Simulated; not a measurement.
Consider the ligand exchange at the Si–N bond: `CO[Si](N)(F)F` + `CO[Si](S)(Cl)Cl` → `CO[Si](F)(F)S[Si](Cl)(Cl)OC` + NH₃.

Calculated with an electronic-structure code (gas phase, PBE0-D4/def2-TZVP geometries, no zero-point term in ΔE). CBS: MP2 limit from def2 TZ/QZ plus the TZ coupled-cluster correction, frozen cores. This one scheme is used for every species. DFT in def2-TZVPP. B3LYP here is the variant with VWN-RPA as its local correlation; programs differ in this. One conformer a species, not always the lowest.

Task: Is it downhill or uphill in electronic energy at CCSD(T)/CBS, and by how much? (Estimate.)

Result: the program gave: Uphill: ΔE = +8.1 kJ/mol.

Task: What do these levels give: r2SCAN-D4, B3LYP-D4, ωB97X-V, ωB97M-V, HF/def2-TZVPP, CCSD/def2-TZVPP? (An estimate is asked.)

Result: Computed: r2SCAN-D4 5.0, B3LYP-D4 3.9, ωB97X-V 7.9, ωB97M-V 7.7, HF/def2-TZVPP 30.4, CCSD/def2-TZVPP 15.2 kJ/mol.

Largest T1 diagnostic among the species: 0.011.

From PBE to PBE0 (25 % exact exchange), in def2-TZVPP and without D4, ΔE moves by +4.1 kJ/mol. In def2-TZVPP, CCSD(T) changes the Hartree–Fock value by −20.2 kJ/mol (the triples alone add −5.0 kJ/mol) and MP2 changes it by −24.5 kJ/mol.

Wall-clock times of runs on species here: PBE0-D4/def2-TZVP vibrational analysis (2 runs), 7.5 s to 2.9 min each. They ran on 2 to 4 threads of AMD EPYC 7R13 or Arm Neoverse V1. Shared hosts; development build.
